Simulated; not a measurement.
The gradient vanishes at this geometry of [BH2(OH)2]−.

```xyz
7

B     -0.1639     0.0000    -0.3573
O     -0.2394     0.0000     1.1517
H     -1.1619     0.0000     1.4179
O      1.2828     0.0000    -0.7002
H      1.7517     0.0000     0.1398
H     -0.7346     1.0173    -0.8260
H     -0.7346    -1.0173    -0.8260
```
Charge -1, spin multiplicity 1.

Q: A frequency calculation with B3LYP (VWN5)-D3(BJ)/def2-TZVPD, restricted follows. What does it show?

A: First-order saddle, 306i cm⁻¹. Harmonic wavenumbers (cm⁻¹): 306i, 64, 415, 800, 870, 929 (the lowest ones). The lowest imaginary mode moves mainly H5, H3. Stepping along it and relaxing lowers the energy by 1.39 kcal/mol: the bonds are kept, in a shape that is tetrahedral (that point against this one: another conformation, H–O–B–O torsions 49/134° against 0/180°), and the point group is then C1 (minimum). The finite-difference Hessian keeps the D3 coordination weights fixed. Another start of this set ends 1.55 kcal/mol lower than the final point (tetrahedral; that end against this one: another conformation, H–O–B–O torsions 60° against 49/134°; C2).
